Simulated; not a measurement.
Results of a calculation; reference values are marked as such.
Species: Fr+. Configuration: [Rn]. Level of theory: Dirac Kohn-Sham, exchange-only PBE, spin-unpolarised, spherical densities, finite nucleus; Fermi nuclear charge, rms radius 5.6951 fm (a radial shooting solver on a logarithmic mesh with Libxc functionals).

Normalised radial functions P(r) = r R(r) (large component), r in bohr:

r           5d5/2    6s1/2    6p3/2
0.001048   0.0000   0.0508   0.0009
0.001421   0.0000   0.0617   0.0015
0.001925   0.0001   0.0738   0.0027
0.002589   0.0002   0.0861   0.0045
0.003508   0.0004   0.0978   0.0077
0.004755   0.0009   0.1061   0.0130
0.006393   0.0020   0.1071   0.0212
0.008664   0.0045   0.0958   0.0339
0.01174    0.0100   0.0661   0.0524
0.01591    0.0218   0.0140   0.0765
0.0214     0.0444  -0.0551   0.1023
0.029      0.0876  -0.1273   0.1223
0.0393     0.1600  -0.1638   0.1183
0.05284    0.2602  -0.1206   0.0717
0.07161    0.3694   0.0203  -0.0262
0.09705    0.4144   0.1871  -0.1367
0.1305     0.2946   0.2170  -0.1682
0.1768    -0.0468   0.0047  -0.0438
0.2397    -0.4597  -0.2808   0.1707
0.3222    -0.5899  -0.2579   0.2370
0.4367    -0.1945   0.1605   0.0076
0.5918     0.5373   0.4820  -0.3145
0.7957     1.0580   0.2152  -0.3318
1.078      1.0535  -0.4572   0.0628
1.461      0.6679  -0.8799   0.5484
1.965      0.2885  -0.7817   0.7548
2.663      0.0778  -0.4178   0.6258
3.609      0.0121  -0.1362   0.3494
4.852      0.0010  -0.0267   0.1350
6.576      0.0000  -0.0024   0.0303

5d5/2: eigenvalue -59.260 eV, 2 radial nodes at r = 0.171, 0.476 bohr, <r> = 1.05 bohr, 90 % of the charge inside 1.55 bohr. 6s1/2: eigenvalue -32.356 eV, 5 radial nodes at r = 0.0170, 0.0691, 0.178, 0.395, 0.882 bohr, <r> = 1.77 bohr, 90 % of the charge inside 2.54 bohr. 6p3/2: eigenvalue -15.140 eV, 4 radial nodes at r = 0.0667, 0.188, 0.440, 1.04 bohr, <r> = 2.35 bohr, 90 % of the charge inside 3.46 bohr.

Timing: the calculation behind this took 0.17 s on one thread (processor not recorded).
